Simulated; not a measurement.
Results of a calculation; reference values are marked as such.
The einsteinium ion Es40+, configuration [Kr] 4d10 4f13. Code: a radial shooting solver on a logarithmic mesh with Libxc functionals. Model: Dirac Kohn-Sham, relativistic LDA (MacDonald-Vosko exchange, VWN5 correlation), spin-unpolarised, spherical densities, finite nucleus; open shells fill j = l - 1/2 first; Fermi nuclear charge, rms radius 5.85 fm (estimated from 0.836 A^(1/3) + 0.57 fm).

Normalised radial functions P(r) = r R(r) (large component), r in bohr:

| r | 4f5/2 |
|---|---|
| 0.0005739 | 0.0000 |
| 0.0007295 | 0.0000 |
| 0.0009274 | 0.0000 |
| 0.001188 | 0.0000 |
| 0.001511 | 0.0000 |
| 0.001921 | 0.0000 |
| 0.002442 | 0.0000 |
| 0.003104 | 0.0000 |
| 0.003946 | 0.0000 |
| 0.005056 | 0.0001 |
| 0.006428 | 0.0002 |
| 0.008171 | 0.0004 |
| 0.01039 | 0.0009 |
| 0.01321 | 0.0020 |
| 0.01679 | 0.0044 |
| 0.02134 | 0.0099 |
| 0.02735 | 0.0222 |
| 0.03477 | 0.0473 |
| 0.0442 | 0.0972 |
| 0.05618 | 0.1906 |
| 0.07142 | 0.3533 |
| 0.0908 | 0.6109 |
| 0.1164 | 0.9844 |
| 0.1479 | 1.4087 |
| 0.188 | 1.7856 |
| 0.239 | 1.9614 |
| 0.3039 | 1.8218 |
| 0.3863 | 1.3879 |
| 0.495 | 0.8100 |
| 0.6293 | 0.3488 |
| 0.8 | 0.0995 |
| 1.017 | 0.0167 |

4f5/2: eigenvalue -1880.4 eV, 0 radial nodes, <r> = 0.291 bohr, 90 % of the charge inside 0.441 bohr.

The run behind this needed 0.12 s on one thread (processor not recorded).
